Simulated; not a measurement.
Reactions of `C=[CH][AlH][F]`.

Gas-phase electronic energies from the program, PBE0-D4/def2-TZVP geometries. CBS: MP2 limit from def2 TZ/QZ plus the TZ coupled-cluster correction, frozen cores. This one scheme is used for every species. DFT in def2-TZVPP. For Ge outer-core shells are correlated without core-valence functions, which leaves a few kJ/mol of doubt a bond. Scalar relativity is left out up to krypton. Each species was taken in one conformer, which may not be the lowest. Close contacts that the SMILES don't draw, and that count in the energies: Al···F 1.96 Å in `FC[S][AlH][F]`; H···Al 2.01 Å in `[AlH2][SiH2][SiH2][SiH3]`; Al···F 1.96 Å in `[F][AlH][SiH2][SiH2][AlH2]`.

```csv
reaction,r2SCAN-D4 (kJ/mol)
`C=[CH][AlH][F]` + `[CH3][Al]([F])[CH2][SiH3]` → `C=[CH][AlH][CH2][SiH3]` + `[CH3][Al]([F])[F]`,6
`C=[CH][AlH][F]` + `CB(O)S` → `C=COB(C)S` + `[F][AlH2]`,73
`C=[CH][AlH][F]` + `C=N` → `N=[CH][AlH][F]` + `C=C`,22
`C=[CH][AlH][F]` + `C[BH][GeH3]` → `C[B]([GeH3])[AlH][F]` + `C=C`,37
`C=[CH][AlH][F]` + `FCS` → `FC[S][AlH][F]` + `C=C`,-118
`C=[CH][AlH][F]` + `[SiH3]S` → `[F][AlH][S][SiH3]` + `C=C`,-113
`C=[CH][AlH][F]` + `[AlH2][SiH2][SiH2][SiH3]` → `[F][AlH][SiH2][SiH2][AlH2]` + `C=C[SiH3]`,-37
`C=[CH][AlH][F]` + `CC(C)[NH][AlH2]` → `CC(C)[NH][AlH][F]` + `C=[CH][AlH2]`,7
`C=[CH][AlH][F]` + `S[SiH](S)S` → `C=[CH][AlH2]` + `F[Si](S)(S)S`,51
`C=[CH][AlH][F]` → `F[CH]1[CH2][AlH]1`,348
```

Give the CCSD(T)/CBS values in the same order. (An estimate is asked.)

The program gave: 5, 79, 22, 36, -119, -112, -39, 7, 55, 371 kJ/mol.

Largest T1 diagnostic: 0.014, for `[AlH2][SiH2][SiH2][SiH3]`.

Wall-clock times of runs on species here (4 to 15 atoms): PBE0-D4/def2-TZVPP single point (25 runs), 0.3 to 22 s each on 2 to 4 threads, plus one NVIDIA H100 GPU for one of the runs; PBE0-D4/def2-TZVP vibrational analysis (20 runs), 3 s to 4.3 min each on 2 to 4 threads. They ran on various AMD EPYC, Arm Neoverse and Intel Xeon processors (where recorded). Some hosts and some GPUs were shared, and the program was a development build.
